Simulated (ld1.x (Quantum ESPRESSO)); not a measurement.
# protactinium (Pa) TM: all-electron and pseudo phase curves

| Property | Result |
| --- | --- |
| Element | protactinium |
| Generator | ld1.x (Quantum ESPRESSO) 7.5 |
| Type | norm-conserving Troullier–Martins (Kleinman–Bylander form) |
| Functional | PBE |
| Relativity | scalar-relativistic |
| Frozen core | [Xe] 4f14 5d10 6s2 |
| Valence charge | 11 |
| Reference configuration | 5f2 6p6 6d1 7s1.5 7p0.5 |
| Partial waves | 7s (bound): rc 3.45 bohr; 6p (bound): rc 3.05 bohr; 6d (bound): rc 3.15 bohr; 5f (bound): rc 1.90 bohr |
| Local potential | all-electron potential smoothed inside 2.20 bohr (lloc = -1) |
| Core correction | Bessel-smoothed model core inside 1.60 bohr |

Occupied shells without a wave of their own: 7p. They enter only through the test configuration that unscreens the potential, and ld1.x also counts them in the model core charge.

The phase is arctan(r·u′/u) with u = r·R(r), unwrapped; energies in Ry, scanned from -4 to 5 Ry. A pole is an energy at which the radial function vanishes at the test radius. The pseudo phase is shifted by a multiple of π to meet the all-electron one at the reference energy, and phase errors are pseudo minus all-electron; the curves can meet again beyond the range given. Levels narrower than the energy grid can be missing from the lists of poles. n/a: not evaluated, since a narrow level or a reset projector energy made the automatic matching unsafe.

| channel | radius (bohr) | reference energy (Ry) | poles, all-electron | poles, pseudo | unbroken range about the reference energy with phases within 0.05 rad | phase error 1 Ry above the reference energy (rad) |
| --- | --- | --- | --- | --- | --- | --- |
| s | 3.75 | -0.34 | 0.85 | 0.57, 1.78 | n/a | n/a |
| p | 3.75 | -1.70 | -1.64, 1.99 | -1.64, 1.52, 4.34 | below -0.1 | -0.005 |
| d | 3.75 | -0.21 | 0.23, 3.83 | 0.22, 3.29 | below 1.3 | -0.008 |
| f | 3.75 | -0.22 | -0.17, 2.40 | -0.17, 2.48 | below 0.9 | +0.021 |

Note: ghost state, extra bound levels that the all-electron valence spectrum of the same l lacks: s at -80.4 eV. A true bound ghost makes a file unfit for plane-wave use. ld1.x takes every shell without a wave as core, so the model core holds the 7p electrons as well and exchange and correlation see them twice. This cancels in the reference configuration, but the file is broken for other ones, and its errors say nothing about a proper core correction.

Phases in the f channel:

| E (Ry) | all-electron | pseudo |
| --- | --- | --- |
| -4.00 | 1.442 | 1.442 |
| -3.52 | 1.434 | 1.434 |
| -3.04 | 1.424 | 1.424 |
| -2.56 | 1.413 | 1.413 |
| -2.08 | 1.397 | 1.397 |
| -1.60 | 1.376 | 1.376 |
| -1.12 | 1.343 | 1.343 |
| -0.64 | 1.276 | 1.277 |
| -0.16 | -1.615 | -1.615 |
| 0.32 | -1.954 | -1.951 |
| 0.80 | -2.459 | -2.435 |
| 1.28 | -4.103 | -4.062 |
| 1.76 | -4.546 | -4.531 |
| 2.24 | -4.682 | -4.669 |
| 2.72 | -4.765 | -4.749 |
| 3.20 | -4.850 | -4.822 |
| 3.68 | -5.009 | -4.930 |
| 4.16 | -5.846 | -5.247 |
| 4.64 | -7.456 | -6.989 |

The calculation behind this took 4.3 s of wall time on one thread (processor not recorded).
